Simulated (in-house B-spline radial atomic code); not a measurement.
Settings and results of a run for Md⁷⁺ (an excited or competing configuration). Method: Dirac-Hartree-Fock, average of the jj configuration, Fermi nucleus of rms radius 5.89206 fm. Calculated with a B-spline radial code for spherical atoms.

In the input, a minus or plus after the letter marks the j = l - 1/2 or j = l + 1/2 subshell.

Command:
```bash
python run_scf.py task.json out
```
Settings (nuclear radius in fm, mass in u):
```
Z                101
configuration    1s2 2s2 2p6 3s2 3p6 3d10 4s2 4p6 4d10 4f14 5s2 5p6 5d10 5f+8 6s2 6p6
hamiltonian      dirac
method           hf
spin_polarised   False
nucleus          fermi
rms_radius       5.89206
atomic_mass      258.09843
speed_of_light   137.035999084
```

Output (hartree, bohr):
```
 radial grid: 67 intervals, B-splines of order 8, outer radius 24.9351 bohr

 iter        energy (Eh)    residual
    1      -35748.401767    2.51e+00
    2      -35773.660825    6.35e-01
    3      -35780.595659    2.06e-01
    4      -35781.142523    7.41e-02
    5      -35781.202507    2.31e-02
    6      -35781.209117    5.43e-03
    7      -35781.209778    3.73e-04
    8      -35781.209783    1.35e-04
    9      -35781.209784    5.84e-06
   10      -35781.209784    1.24e-06
   11      -35781.209784    2.64e-08

 total energy                    -35781.20978
 kinetic                           46354.9239
 electron-nucleus                 -94366.8200
 electron-electron                 12230.6863

 first-order corrections (not in the total)
   Gaunt                            59.4185
   retardation                      -6.1845
   frequency dependence             -1.5823
   self-energy                      51.5681
   Uehling                         -15.0237
   Wichmann-Kroll                    0.8805
   recoil                            0.0409

 orbital      occ     eigenvalue          <r>       <r^2>       <1/r>       <r^4>     <1/r^3>       r_max    small
 1s1/2      2.000     -5394.2964    0.0118112 0.000198893     146.357 1.17314e-07           -     0.00678  1.59e-01
 2s1/2      2.000     -1056.2014    0.0486408  0.00288015     37.8724  1.5102e-05           -     0.04182  3.82e-02
 2p1/2      2.000     -1021.2722    0.0388321  0.00194003     37.8876 8.38038e-06           -     0.02897  3.85e-02
 2p3/2      4.000      -794.7646     0.050333  0.00309228     25.4021  1.8882e-05     49767.1     0.03911  3.11e-02
 3s1/2      2.000      -280.9477     0.127252   0.0187126     13.6085 0.000535523           -      0.1187  1.33e-02
 3p1/2      2.000      -264.9013     0.118903   0.0166495     13.5233 0.000446624           -      0.1093  1.33e-02
 3p3/2      4.000      -211.0192     0.139386   0.0226364     10.2165 0.000804987     12907.5      0.1291  1.11e-02
 3d3/2      4.000      -186.2865     0.119682   0.0168227     10.0996 0.000499541     2307.79     0.09862  1.10e-02
 3d5/2      6.000      -176.1530     0.125576   0.0183934     9.50138 0.000586734     1674.23      0.1038  1.05e-02
 4s1/2      2.000       -80.2313     0.274348    0.085122     5.82415   0.0103543           -      0.2632  4.98e-03
 4p1/2      2.000       -72.7270      0.27133     0.08395     5.71587   0.0103009           -      0.2585  4.88e-03
 4p3/2      4.000       -57.8655     0.309121    0.108616       4.616   0.0171257     3610.03      0.2952  4.11e-03
 4d3/2      4.000       -46.0924     0.302717    0.105542     4.43597   0.0170078     619.119       0.282  3.88e-03
 4d5/2      6.000       -43.4754      0.31373    0.113158     4.22588   0.0195029     436.461      0.2922  3.69e-03
 4f5/2      6.000       -27.9237     0.296575    0.102015     3.97461   0.0179026     112.608      0.2441  3.32e-03
 4f7/2      8.000       -27.2921     0.301152    0.105028     3.90371   0.0189095       104.6       0.248  3.25e-03
 5s1/2      2.000       -22.3694     0.558405    0.348414     2.62633    0.168935           -      0.5354  1.71e-03
 5p1/2      2.000       -19.0770     0.573458    0.369057     2.52286    0.192556           -      0.5454  1.61e-03
 5p3/2      4.000       -15.3217     0.650895    0.475054     2.10808    0.319463     917.436      0.6169  1.32e-03
 5d3/2      4.000       -10.2374     0.704237    0.561637     1.90266    0.466358     137.724      0.6494  1.12e-03
 5d5/2      6.000        -9.9957     0.732289    0.607027     1.81341    0.545506     94.6304      0.6735  1.04e-03
 5f7/2      8.000        -4.4456     0.922032       0.987     1.39629     1.62507      14.881      0.7804  6.56e-04
 6s1/2      2.000        -6.4297      1.16568     1.51089     1.16656     3.17694           -       1.094  4.81e-04
 6p1/2      2.000        -5.2053      1.25111     1.74383     1.07442     4.27762           -       1.162  4.18e-04
 6p3/2      4.000        -4.4171      1.41938     2.24017    0.918736     7.01123     188.833       1.322  3.34e-04
```

Run time, properties included: 1.5 s on 1 thread of Arm Neoverse V1 (shared host).

For the Dirac Hamiltonian the kinetic term is c α·p + (β - 1)c².
